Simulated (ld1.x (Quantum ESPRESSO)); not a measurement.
**Pa (Z = 91), TM: configuration errors across variants**

Pa, norm-conserving Troullier–Martins (Kleinman–Bylander form), made with ld1.x (Quantum ESPRESSO) 7.5 (PBE, non-relativistic). Core [Rn], reference 5f2 6d1 7s1 7p0 (charge +1). Waves: 7s (bound): rc 3.20 bohr; 7p (bound, empty): rc 3.90 bohr; 6d (bound): rc 2.25 bohr; 5f (bound): rc 1.85 bohr. Local part: the f channel. Core correction: a·sin(br)/r model core inside 1.20 bohr.

All-electron excitation energies from the reference (eV): (1) 5f2 6d1 7s2 7p0 -5.544; (2) 5f2 6d0 7s0 7p0 29.039; (3) 5f3 6d0 7s2 7p0 -8.977.

Tests that are not counted but printed errors over 1 eV. “base”: 5f2 6d2 7s1 7p0 (solver errors, printed error -112 eV); 5f2 6d2 7s0 7p0 (solver errors, printed error -90.3 eV); 2 more. “core correction none”: 5f1 6d2 7s1 7p0 (solver errors, printed error -16.4 eV); 5f2 6d2 7s0 7p0 (solver errors, printed error -9.7 eV); 2 more. “core correction a·sin(br)/r model core inside 0.74 bohr”: 5f2 6d2 7s1 7p0 (solver errors, printed error -113 eV); 5f2 6d2 7s0 7p0 (solver errors, printed error -105 eV); 2 more. “core correction a·sin(br)/r model core inside 0.96 bohr”: 5f2 6d2 7s1 7p0 (solver errors, printed error -113 eV); 5f1 6d2 7s1 7p0 (solver errors, printed error -77.7 eV); 1 more. “core correction a·sin(br)/r model core inside 1.28 bohr”: 5f2 6d2 7s0 7p0 (solver errors, printed error -100 eV); 5f1 6d2 7s1 7p0 (solver errors, printed error -75.6 eV); 2 more.

A true bound ghost makes a file unfit for plane-wave use even where its test errors are small: the radial tests pick states by their node count and pass the ghost by. Where a test does run into it, the solver fails or the error is huge.

Errors AE − PS in meV (a dash: test not solved or not reliable):

```csv
change,(1),(2),(3),bound ghosts
base,+0.2,-284,-490,"s, p, d"
core correction none,+25,+559,-148,"s, p, d"
core correction a·sin(br)/r model core inside 0.74 bohr,+0.2,-284,-496,"s, p, d"
core correction a·sin(br)/r model core inside 0.96 bohr,+0.2,-284,-496,"s, p, d"
core correction a·sin(br)/r model core inside 1.28 bohr,+0.2,-284,-485,"s, p, d"
core correction a·sin(br)/r model core inside 1.46 bohr,+0.2,-284,-467,"s, p, d"
core correction a·sin(br)/r model core inside 1.72 bohr,+0.2,-285,-449,"s, p, d"
core correction a·sin(br)/r model core inside 1.90 bohr,+0.2,-285,-438,"s, p, d"
core correction a·sin(br)/r model core inside 2.06 bohr,+0.2,-285,-427,"s, p, d"
core correction a·sin(br)/r model core inside 2.24 bohr,+0.2,-284,-408,"s, p, d"
```

Problem. Give the same row for: core correction a·sin(br)/r model core inside 1.10 bohr.

Solution. +0.2, -284, -495; bound ghosts: s, p, d. Not counted: 5f2 6d2 7s1 7p0 (solver errors, printed error -112 eV); 5f2 6d2 7s0 7p0 (solver errors, printed error -88.6 eV); 2 more.

Timing: 11 timed runs behind this took 3.6 to 6.7 s of wall time each (median 4.1 s), on one thread (processor not recorded).
